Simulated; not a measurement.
`OB(O)CF` and `OB(O)O[SiH3]` differ in one atom or group.

PBE0-D4/def2-TZVP geometries, multiplicity 1. Each molecule was computed in one conformer, which needn't be the lowest.

```tsv
property	`OB(O)CF`
HOMO energy (PBE0/def2-TZVPP) / eV	-8.84
LUMO energy (PBE/def2-TZVPP) / eV	-0.71
HOMO–LUMO gap (PBE/def2-TZVPP) / eV	6.40
LUMO energy (B3LYP/def2-TZVPP) / eV	-0.27
HOMO energy (PBE/def2-TZVPP) / eV	-7.10
zero-point energy (PBE0-D4/def2-TZVP) / kJ/mol	168.1
```

Question: Give the same properties after the change, and the shifts. (An estimate is asked.)

Answer: the program gave:
```csv
property,`OB(O)O[SiH3]`,shift
HOMO energy (PBE0/def2-TZVPP) / eV,-8.95,-0.11
LUMO energy (PBE/def2-TZVPP) / eV,-0.70,0.01
HOMO–LUMO gap (PBE/def2-TZVPP) / eV,6.75,0.35
LUMO energy (B3LYP/def2-TZVPP) / eV,-0.14,0.13
HOMO energy (PBE/def2-TZVPP) / eV,-7.46,-0.36
zero-point energy (PBE0-D4/def2-TZVP) / kJ/mol,170.1,2.0
```

The zero-point energy changes by 2.0 kJ/mol with +3 modes.

B3LYP here is the variant with VWN-RPA as its local correlation; programs differ in this.

Positive LUMOs are unbound, so they and the gaps depend on the basis.

Wall times of runs on species here (9 to 10 atoms): PBE0-D4/def2-TZVPP single point (2 runs), 2.5 to 3.3 s each; PBE0-D4/def2-TZVP relaxation (2 runs), 22 to 29 s each; PBE0-D4/def2-TZVP vibrational analysis (2 runs), 1.9 to 2.3 min each. They ran on 2 to 4 threads of Arm Neoverse V1. The hosts were shared, so the times are rough. The program was a development build.
